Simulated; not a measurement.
Geometry optimisation, DFT PBE, scalar-relativistic, plane waves, PAW.

input.yaml

```yaml
crystal:
  lattice:
    - [11.518769, 0.0, 0.0]
    - [3.83959, 6.650365, 0.0]
    - [0.0, 0.0, 19.868765]
  atoms:
    - { symbol: H, position: [0.1111111, 0.1666667, 0.0503303] }
    - { symbol: H, position: [0.4444444, 0.1666667, 0.0503303] }
    - { symbol: H, position: [0.7777778, 0.1666667, 0.0503303] }
    - { symbol: H, position: [0.1111111, 0.6666667, 0.0503303] }
    - { symbol: H, position: [0.4444444, 0.6666667, 0.0503303] }
    - { symbol: H, position: [0.7777778, 0.6666667, 0.0503303] }
    - { symbol: Si, position: [0.1111111, 0.1666667, 0.1258256] }
    - { symbol: Si, position: [0.4444444, 0.1666667, 0.1258256] }
    - { symbol: Si, position: [0.7777778, 0.1666667, 0.1258256] }
    - { symbol: Si, position: [0.1111111, 0.6666667, 0.1258256] }
    - { symbol: Si, position: [0.4444444, 0.6666667, 0.1258256] }
    - { symbol: Si, position: [0.7777778, 0.6666667, 0.1258256] }
    - { symbol: Si, position: [-0.1111111, 0.3333333, 0.1652721] }
    - { symbol: Si, position: [0.2222222, 0.3333333, 0.1652721] }
    - { symbol: Si, position: [0.5555556, 0.3333333, 0.1652721] }
    - { symbol: Si, position: [-0.1111111, 0.8333333, 0.1652721] }
    - { symbol: Si, position: [0.2222222, 0.8333333, 0.1652721] }
    - { symbol: Si, position: [0.5555556, 0.8333333, 0.1652721] }
    - { symbol: Si, position: [-0.1111111, 0.3333333, 0.2836116] }
    - { symbol: Si, position: [0.2222222, 0.3333333, 0.2836116] }
    - { symbol: Si, position: [0.5555556, 0.3333333, 0.2836116] }
    - { symbol: Si, position: [-0.1111111, 0.8333333, 0.2836116] }
    - { symbol: Si, position: [0.2222222, 0.8333333, 0.2836116] }
    - { symbol: Si, position: [0.5555556, 0.8333333, 0.2836116] }
    - { symbol: Si, position: [0.0, 0.0, 0.3230581] }
    - { symbol: Si, position: [0.3333333, 0.0, 0.3230581] }
    - { symbol: Si, position: [0.6666667, 0.0, 0.3230581] }
    - { symbol: Si, position: [0.0, 0.5, 0.3230581] }
    - { symbol: Si, position: [0.3333333, 0.5, 0.3230581] }
    - { symbol: Si, position: [0.6666667, 0.5, 0.3230581] }
    - { symbol: H, position: [0.6666667, 0.0, 0.3960369] }
    - { symbol: H, position: [0.0, 0.5, 0.3960369] }
    - { symbol: H, position: [0.3333333, 0.5, 0.3960369] }
    - { symbol: H, position: [0.6666667, 0.5, 0.3960369] }
    - { symbol: Zr, position: [0.6613031, 0.2660116, 0.5299154] }
    - { symbol: Cl, position: [0.8581349, -0.0100177, 0.4908647] }
    - { symbol: Cl, position: [0.6485258, 0.5609856, 0.4908647] }
    - { symbol: Cl, position: [0.4774573, 0.2467743, 0.4908647] }
    - { symbol: Cl, position: [0.6613031, 0.2660116, 0.6471849] }
basis:
  ecutwfc: 420.0
kpoints:
  mp_grid: { grid: [1, 2, 1] }
hamiltonian:
  xc: pbe
  pseudopotentials: { kind: paw, paw: { folder: soft_1 } }
scf:
  occupations: { method: fermi_dirac, width: 0.02 }
  lower_state_search: "off"
relax:
  f_tol: 0.03
  max_steps: 60
  adjacent_minimum: "off"
  constraints: [{ sites: [0, 1, 2, 3, 4, 5, 6, 7, 8, 9, 10, 11] }]
```

Run as:

```bash
$ dft run input.yaml --threads 2 --pin off --max-ram 5120MiB --backend cpu --events-out ev --progress --plain --runs-dir out
```

**Question.** Where does it end, and by what steps?

**Answer.** The run converged. The force dipped under the threshold on the way, but the program's further checks kept it going. Limits of this set-up: coarse k mesh, slab without dipole correction, no dispersion correction for a molecule that may bind weakly. After 16 steps the energy has fallen by 1.141 eV; Cl37 moved furthest, 1.74 Å.

```tsv
step	energy less start (eV)	largest force component (eV/Å)	accepted
0	0.0000	1.612	yes
1	-0.4822	0.691	yes
2	-0.6580	0.286	yes
3	-0.7848	0.171	yes
4	-0.8550	0.107	yes
5	-0.9014	0.096	yes
6	-0.9438	0.212	yes
7	-1.0244	0.365	yes
8	-1.0876	0.302	yes
9	-1.1138	0.171	yes
10	-1.1271	0.123	yes
11	-1.1339	0.089	yes
12	-1.1377	0.037	yes
13	-1.1399	0.016	yes
14	-1.1405	0.013	yes
15	-1.1408	0.007	yes
16	-1.1412	0.012	yes
```

```xyz
39
Lattice="11.5188 0.0000 0.0000 3.8396 6.6504 0.0000 0.0000 0.0000 19.8688" Properties=species:S:1:pos:R:3
H 1.920 1.108 1.000
H 5.759 1.108 1.000
H 9.599 1.108 1.000
H 3.840 4.434 1.000
H 7.679 4.434 1.000
H 11.519 4.434 1.000
Si 1.920 1.108 2.500
Si 5.759 1.108 2.500
Si 9.599 1.108 2.500
Si 3.840 4.434 2.500
Si 7.679 4.434 2.500
Si 11.519 4.434 2.500
Si 0.008 2.223 3.226
Si 3.843 2.213 3.294
Si 7.678 2.219 3.266
Si 1.919 5.530 3.215
Si 5.730 5.565 3.331
Si 9.600 5.544 3.293
Si 0.061 2.223 5.576
Si 3.917 2.046 5.653
Si 7.737 2.189 5.619
Si 1.984 5.445 5.561
Si 6.040 5.511 5.769
Si 9.642 5.557 5.655
Si 0.165 -0.089 5.800
Si 4.001 -0.032 6.810
Si 7.778 -0.032 6.365
Si 2.025 3.240 6.369
Si 5.793 3.255 6.398
Si 9.651 3.315 6.373
H 7.821 -0.047 7.867
H 1.926 3.306 7.866
H 5.824 3.231 7.901
H 9.685 3.260 7.876
Zr 9.003 1.816 11.631
Cl 10.379 0.425 10.356
Cl 9.745 4.020 11.467
Cl 6.812 1.669 10.861
Cl 9.082 1.140 13.859
```

Time of the run: 3.7 min on 2 threads of Arm Neoverse V1, with other jobs on the host, peak memory 2.1 GiB.
